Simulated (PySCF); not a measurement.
Ga2(mu-OMe)2(Cl)4 (C2H6Cl4Ga2O2), SMILES [Cl][Ga]([Cl])[O]C.C[O][Ga]([Cl])[Cl] (of the two monomers; the molecule is their bridged dimer), neutral, multiplicity 1.

Coordinates come from a r2SCAN-D4/def2-SVP optimisation. The isomer is the one that the SMILES or the coordinates give; other isomers of the formula were not compared. One conformer was computed; it need not be the lowest.

Two levels are set side by side: PBE/def2-SVP (PySCF) and PBE0/def2-SVP (PySCF). Same geometry, gas phase. Differences are taken from unrounded values.

```
quantity                       PBE
---------------------------  -----
orbital gap (eV)              5.35
highest occupied level (eV)  -7.44
lowest empty level (eV)      -2.09
mean polarisability (bohr³)  110.7
```

Task: These are the PBE values. What does PBE0 give? (An estimate is asked for; the answer gives what the named calculation found.)

Result: 
```csv
quantity,PBE0,PBE minus PBE0
orbital gap (eV),7.84,-2.49
highest occupied level (eV),-8.96,1.52
lowest empty level (eV),-1.12,-0.97
mean polarisability (bohr³),104.8,6.0
```

PBE's occupied levels lie high since its potential decays too fast outside the molecule; exact exchange lowers them and widens the gap. PBE's more diffuse valence density responds more strongly to a field. Differences between two approximate levels are no errors against the true value.

Rough cost on one machine, each run with all the roots and properties that it gave: PBE0 against PBE within a factor of 2.
